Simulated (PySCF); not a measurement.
**Pa⁸⁹⁺ (protactinium, charge +89): Hartree-Fock from Schrödinger to Dirac-Coulomb-Breit**

Occupied: 1s1/2. Hartree-Fock calculated with PySCF 2.14 in an even-tempered Gaussian basis (15 s from 30 bohr⁻², ratio 2.7; 13 p from 36 bohr⁻², ratio 2.7), Gaussian nucleus throughout. NR is non-relativistic, sf-X2C the spin-free one-electron X2C Hamiltonian, X2C adds the bare one-electron spin-orbit term, X2C-SNSO screens it by Boettger's factors, DC is four-component Dirac-Coulomb, and the Gaunt and Breit terms are added at first order (total energies over the DC spinors, levels after relaxing the spinors in that mean field). QED terms are absent. Levels marked empty are virtual spinors of this ion.

| Hamiltonian | E (hartree) |
| --- | --- |
| NR | -8223.1474 |
| sf-X2C | -9387.8707 |
| X2C | -9387.8707 |
| X2C-SNSO | -9387.8707 |
| DC | -9394.2264 |
| DC+Gaunt | -9382.5625 |
| DC+Breit | -9382.5625 |

```csv
level (eV),NR,sf-X2C,X2C,X2C-SNSO,DC,DC+Gaunt,DC+Breit
1s1/2,-111110.9,-126697.7,-126697.7,-126697.7,-126869.5,-126554.1,-126554.1
2s1/2 (empty),-27184.8,-32025.8,-32025.8,-32025.8,-32048.1,-32010.5,-32015.2
2p1/2 (empty),-27015.2,-28789.2,-31813.3,-31769.5,-31765.2,-31687.3,-31697.1
2p3/2 (empty),-27015.2,-28789.2,-27734.8,-27745.3,-27757.1,-27723.1,-27733.0
3s1/2 (empty),-12005.2,-13691.6,-13691.6,-13691.6,-13698.0,-13687.6,-13689.0
```

Problem. How large are the two-electron picture-change error of X2C and the Breit correction in the total energy?

Solution. X2C-1e lies 6.3556 hartree above Dirac-Coulomb; Gaunt adds 11.6639 and the full Breit term 11.6639 hartree.

| interval (eV) | X2C | X2C-SNSO | DC | DC+Gaunt | DC+Breit |
| --- | --- | --- | --- | --- | --- |
| 2p3/2 − 2p1/2 | 4078 | 4024 | 4008 | 3964 | 3964 |

Weight of the small component: 1s1/2 0.125, 2s1/2 0.0314, 2p1/2 0.0313, 2p3/2 0.0273, 3s1/2 0.0136.

Koopmans' value for the highest occupied level at DC+Breit: 126554.1 eV, against an ionisation energy of 126304.8 ± 0.7 eV (theoretical estimate listed by NIST; NIST Atomic Spectra Database, ionization energies); the former lacks relaxation, correlation, QED and recoil.

The whole ladder took 48 s of wall time on 1 thread of Intel(R) Xeon(R) Platinum 8488C (shared host), launched as `OMP_NUM_THREADS=1 python relrun2.py TASK.json OUT` (a driver that calls PySCF for each Hamiltonian).
